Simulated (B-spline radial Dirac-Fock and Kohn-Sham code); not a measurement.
# X-ray lines that fill the M4 vacancy in Fm⁶⁺

System: the Fm⁶⁺ ion, configuration [Rn] 5f8.

Input file task.json (cfg lists n, l and occupation; rrms is the nuclear radius in fm):

```json
{"items": [{
  "Z": 100,
  "q": 6,
  "cfg": [[1, 0, 2], [2, 0, 2], [2, 1, 6], [3, 0, 2], [3, 1, 6], [3, 2, 10], [4, 0, 2], [4, 1, 6], [4, 2, 10], [4, 3, 14], [5, 0, 2], [5, 1, 6], [5, 2, 10], [5, 3, 8], [6, 0, 2], [6, 1, 6]],
  "A": 257,
  "rrms": 5.8852,
  "do": ["binding", "quiet", "decay"],
  "holes": ["K", "L1", "L2", "L3", "M1", "M2", "M3", "M4", "M5", "N1", "N2", "N3", "N4", "N5", "N6", "N7"]
}]}
```

Run with: `python xray_run.py task.json out`

The computed values come from an atomic code on a B-spline grid: independent-particle radiative and Coulomb Auger rates from relativistic LDA hole-state orbitals, with Dirac-Fock energies.

| line | multipole | energy (eV) | width (meV) | share (%) |
| --- | --- | --- | --- | --- |
| M4-N2 | E1 | 2995.6 | 12.5 | 3.96 |
| M4-N3 | E1 | 3370.8 | 0.965 | 0.306 |
| M4-N6 | E1 | 4164.0 | 277 | 87.7 |
| M4-O2 | E1 | 4383.8 | 3.10 | 0.982 |
| M4-O3 | E1 | 4480.2 | 0.243 | 0.0770 |
| M4-P2 | E1 | 4735.6 | 0.640 | 0.203 |
| M4-O6 | E1 | 4759.3 | 21.3 | 6.74 |

The listed lines hold 99.9 % of the radiative rate. The radiative width is 0.316 eV in the length form and 0.318 eV in the velocity form; the two differ because the transition energies are not eigenvalue differences of the potential that gave the orbitals.
